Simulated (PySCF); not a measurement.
CH4BClO2. Atoms are numbered in the order given.

```xyz
9

B      0.0765     0.1869     0.0630
Cl    -0.2037    -0.3431     1.7384
O      0.5989     1.4116    -0.1882
H      0.7776     1.9109     0.6139
O     -0.2485    -0.6661    -0.9187
C     -0.0698    -0.3538    -2.2799
H      0.6482    -1.0607    -2.7232
H     -1.0318    -0.4654    -2.8024
H      0.3016     0.6719    -2.4221
```

Geometry: PBE0-D3(BJ)/def2-SVP. One conformer was computed; it need not be the lowest.

These are PBE/def2-TZVP in PySCF values and carry that method's errors.

ESP charges are fitted to the potential on shells at 1.4 to 2.0 van der Waals radii. Atomic charges (e):

```tsv
atom	meta-Löwdin	Mulliken	ESP fit	IAO	Löwdin
B1	0.37	0.25	0.44	0.42	-1.35
Cl2	-0.13	-0.19	-0.20	-0.13	0.52
O3	-0.50	-0.37	-0.51	-0.54	0.21
H4	0.36	0.33	0.38	0.38	0.21
O5	-0.34	-0.19	-0.29	-0.37	0.37
C6	-0.14	-0.20	-0.07	-0.22	-0.31
H7	0.12	0.13	0.09	0.15	0.12
H8	0.12	0.13	0.09	0.15	0.12
H9	0.12	0.13	0.08	0.15	0.12
```

Computed Mayer and Wiberg (Löwdin basis) orders of the bonds:
```json
[
 {"bond": "B1–Cl2", "Mayer": "1.22", "Wiberg": "2.07"},
 {"bond": "B1–O3", "Mayer": "1.36", "Wiberg": "2.02"},
 {"bond": "O3–H4", "Mayer": "0.87", "Wiberg": "0.94"},
 {"bond": "B1–O5", "Mayer": "1.36", "Wiberg": "1.92"},
 {"bond": "O5–C6", "Mayer": "0.92", "Wiberg": "1.40"},
 {"bond": "C6–H7", "Mayer": "0.97", "Wiberg": "0.93"},
 {"bond": "C6–H8", "Mayer": "0.97", "Wiberg": "0.93"},
 {"bond": "C6–H9", "Mayer": "0.96", "Wiberg": "0.92"}
]
```
